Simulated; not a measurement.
All values below come from CAM-B3LYP-D3(BJ)/def2-TZVP. In this run the bonds changed from the drawn structure [GeH2]=[GeH2]. No frequencies were computed at this level; a stability line speaks of the orbitals, not of the geometry.

Input:
```yaml
crystal:
  periodic: [false, false, false]
  atoms:
    - { symbol: Ge, position_ang: [0.837031, 0.18797, -0.243267] }
    - { symbol: Ge, position_ang: [-1.464947, -0.327214, -0.947232] }
    - { symbol: H, position_ang: [1.917803, -0.977154, -0.10895] }
    - { symbol: H, position_ang: [1.542979, 1.026146, 0.915259] }
    - { symbol: H, position_ang: [-1.825432, 1.030618, -0.16468] }
    - { symbol: H, position_ang: [-1.007434, -0.940366, 0.548869] }
basis:
  gaussian: { orbitals: def2-tzvp }
hamiltonian:
  xc: cam_b3lyp
  dispersion: d3bj
relax:
  max_steps: 150
```

Output:

```
WARN dft: RAYON_NUM_THREADS=2 ignored (pool sized by the plan → 2); use --threads N
Functional definition: CAM-B3LYP
954 factors; their error is unknown
262 factors; integrals over basis functions are off by at most 2.2e-6 eV
mean field evaluation 1: about -113105.1119 eV, gradient 2.3e1 eV
mean field evaluation 2: about -113105.3413 eV, gradient 2.3e1 eV
mean field evaluation 4: about -113105.7661 eV, gradient 6.3e-1 eV
mean field evaluation 8: about -113106.1730 eV, gradient 1.4e-1 eV
mean field evaluation 16: about -113106.1730 eV, gradient 3.6e-5 eV
mean field -113106.17304427 eV, -4156.5751932593 hartree, gradient 8.9e-6 eV, S^2 0.000000; 0 other end points of the search recorded, 0 dependent functions left out
reference -113106.17315474 eV, -4156.5751973191 hartree; 34, 34 occupied and 86, 86 virtual orbitals, 954 factors
relax step   1: F+E_penalty+E_count = -113106.27538702 eV  Δ(F+E_penalty+E_count) = +0.000e0 eV  max|allowed force component| = 1.280e0 eV/Å  Δτ_max = 0.0000 Å  (29 SCF iters, accepted)
these checks for a lower state are left out or cut short: starts, cluster_reference, orbital_swaps, neighbouring_geometries, increment
954 factors; their error is unknown
262 factors; integrals over basis functions are off by at most 1.9e-6 eV
mean field -113106.47336388 eV, -4156.5862298013 hartree, gradient 7.1e-5 eV, S^2 0.000000; 0 other end points of the search recorded, 0 dependent functions left out
reference -113106.47347302 eV, -4156.5862338122 hartree; 34, 34 occupied and 86, 86 virtual orbitals, 954 factors
relax step   2: F+E_penalty+E_count = -113106.57452567 eV  Δ(F+E_penalty+E_count) = -2.991e-1 eV  max|allowed force component| = 5.654e-1 eV/Å  Δτ_max = 0.1981 Å  (34 SCF iters, accepted)
these checks for a lower state are left out or cut short: starts, cluster_reference, orbital_swaps, neighbouring_geometries, increment
954 factors; their error is unknown
262 factors; integrals over basis functions are off by at most 1.6e-6 eV
mean field -113106.65639797 eV, -4156.5929561802 hartree, gradient 1.9e-5 eV, S^2 0.000000; 0 other end points of the search recorded, 0 dependent functions left out
reference -113106.65650686 eV, -4156.5929601817 hartree; 34, 34 occupied and 86, 86 virtual orbitals, 954 factors
relax step   3: F+E_penalty+E_count = -113106.75394387 eV  Δ(F+E_penalty+E_count) = -1.794e-1 eV  max|allowed force component| = 4.211e-1 eV/Å  Δτ_max = 0.1932 Å  (31 SCF iters, accepted)
these checks for a lower state are left out or cut short: starts, cluster_reference, orbital_swaps, neighbouring_geometries, increment
954 factors; their error is unknown
262 factors; integrals over basis functions are off by at most 1.7e-6 eV
mean field evaluation 32: about -113106.1297 eV, gradient 6.3e0 eV
mean field -113106.67803384 eV, -4156.5937512838 hartree, gradient 2.5e-5 eV, S^2 0.000000; 0 other end points of the search recorded, 0 dependent functions left out
reference -113106.67814310 eV, -4156.5937552990 hartree; 34, 34 occupied and 86, 86 virtual orbitals, 954 factors
relax step   4: F+E_penalty+E_count = -113106.77922840 eV  Δ(F+E_penalty+E_count) = -2.528e-2 eV  max|allowed force component| = 1.209e0 eV/Å  Δτ_max = 0.1890 Å  (31 SCF iters, accepted)
these checks for a lower state are left out or cut short: starts, cluster_reference, orbital_swaps, neighbouring_geometries, increment
954 factors; their error is unknown
262 factors; integrals over basis functions are off by at most 1.8e-6 eV
mean field -113106.71952487 eV, -4156.5952760509 hartree, gradient 7.5e-5 eV, S^2 0.000000; 0 other end points of the search recorded, 0 dependent functions left out
reference -113106.71963417 eV, -4156.5952800677 hartree; 34, 34 occupied and 86, 86 virtual orbitals, 954 factors
relax step   5: F+E_penalty+E_count = -113106.82129563 eV  Δ(F+E_penalty+E_count) = -4.207e-2 eV  max|allowed force component| = 1.704e-1 eV/Å  Δτ_max = 0.0699 Å  (28 SCF iters, accepted)
these checks for a lower state are left out or cut short: starts, cluster_reference, orbital_swaps, neighbouring_geometries, increment
954 factors; their error is unknown
262 factors; integrals over basis functions are off by at most 1.8e-6 eV
mean field -113106.72178768 eV, -4156.5953592076 hartree, gradient 6.8e-5 eV, S^2 0.000000; 0 other end points of the search recorded, 0 dependent functions left out
reference -113106.72189712 eV, -4156.5953632294 hartree; 34, 34 occupied and 86, 86 virtual orbitals, 954 factors
relax step   6: F+E_penalty+E_count = -113106.82331420 eV  Δ(F+E_penalty+E_count) = -2.019e-3 eV  max|allowed force component| = 1.133e-1 eV/Å  Δτ_max = 0.0455 Å  (28 SCF iters, accepted)
these checks for a lower state are left out or cut short: starts, cluster_reference, orbital_swaps, neighbouring_geometries, increment
954 factors; their error is unknown
262 factors; integrals over basis functions are off by at most 1.7e-6 eV
mean field -113106.71953341 eV, -4156.5952763649 hartree, gradient 7.3e-5 eV, S^2 0.000000; 0 other end points of the search recorded, 0 dependent functions left out
reference -113106.71964237 eV, -4156.5952803688 hartree; 34, 34 occupied and 86, 86 virtual orbitals, 954 factors
relax step   7: F+E_penalty+E_count = -113106.82107311 eV  Δ(F+E_penalty+E_count) = +2.241e-3 eV  max|allowed force component| = 1.008e-1 eV/Å  Δτ_max = 0.0491 Å  (28 SCF iters, rejected (line search))
these checks for a lower state are left out or cut short: starts, cluster_reference, orbital_swaps, neighbouring_geometries, increment
954 factors; their error is unknown
262 factors; integrals over basis functions are off by at most 1.8e-6 eV
mean field -113106.72504801 eV, -4156.5954790224 hartree, gradient 7.0e-5 eV, S^2 0.000000; 0 other end points of the search recorded, 0 dependent functions left out
reference -113106.72515727 eV, -4156.5954830378 hartree; 34, 34 occupied and 86, 86 virtual orbitals, 954 factors
relax step   8: F+E_penalty+E_count = -113106.82620386 eV  Δ(F+E_penalty+E_count) = -2.890e-3 eV  max|allowed force component| = 1.888e-2 eV/Å  Δτ_max = 0.0242 Å  (29 SCF iters, accepted)
these checks for a lower state are left out or cut short: starts, cluster_reference, orbital_swaps, neighbouring_geometries, increment
954 factors; their error is unknown
262 factors; integrals over basis functions are off by at most 1.8e-6 eV
mean field -113106.72530458 eV, -4156.5954884513 hartree, gradient 7.2e-5 eV, S^2 0.000000; 0 other end points of the search recorded, 0 dependent functions left out
reference -113106.72541379 eV, -4156.5954924649 hartree; 34, 34 occupied and 86, 86 virtual orbitals, 954 factors
relax step   9: F+E_penalty+E_count = -113106.82646761 eV  Δ(F+E_penalty+E_count) = -2.638e-4 eV  max|allowed force component| = 1.230e-2 eV/Å  Δτ_max = 0.0110 Å  (27 SCF iters, accepted)
these checks for a lower state are left out or cut short: starts, cluster_reference, orbital_swaps, neighbouring_geometries, increment
954 factors; their error is unknown
262 factors; integrals over basis functions are off by at most 1.8e-6 eV
mean field evaluation 64: about -113106.3212 eV, gradient 3.5e-1 eV
mean field -113106.72546656 eV, -4156.5954944038 hartree, gradient 7.4e-5 eV, S^2 0.000000; 0 other end points of the search recorded, 0 dependent functions left out
reference -113106.72557573 eV, -4156.5954984160 hartree; 34, 34 occupied and 86, 86 virtual orbitals, 954 factors
relax step  10: F+E_penalty+E_count = -113106.82651744 eV  Δ(F+E_penalty+E_count) = -4.983e-5 eV  max|allowed force component| = 5.508e-3 eV/Å  Δτ_max = 0.0052 Å  (28 SCF iters, accepted)
954 factors; their error is unknown
262 factors; integrals over basis functions are off by at most 1.8e-6 eV
mean field -113106.72546656 eV, -4156.5954944038 hartree, gradient 7.4e-5 eV, S^2 0.000000; 1 other end points of the search recorded, 0 dependent functions left out
reference -113106.72557573 eV, -4156.5954984160 hartree; 34, 34 occupied and 86, 86 virtual orbitals, 954 factors
Total energy: -113106.82662662 eV, -4156.5992119676 hartree
Atom 0 at     0.747045     0.014980    -0.121558 Å, force     0.001840    -0.004017    -0.001684 eV/Å
Atom 1 at    -1.443287    -0.241912    -1.001435 Å, force     0.004394     0.002165    -0.001295 eV/Å
Atom 2 at     1.804948    -1.097037    -0.225412 Å, force    -0.004294    -0.001046     0.000548 eV/Å
Atom 3 at     1.239492     1.035675     0.917417 Å, force    -0.002994     0.000425    -0.000103 eV/Å
Atom 4 at    -1.819813     1.074802    -0.202875 Å, force    -0.002481    -0.003036     0.002936 eV/Å
Atom 5 at    -0.528386    -0.786507     0.633861 Å, force     0.003534     0.005508    -0.000403 eV/Å
Dipole moment:     0.122456     0.057651    -0.048961 e Å
```

Cost: around 80 core-seconds (rough).
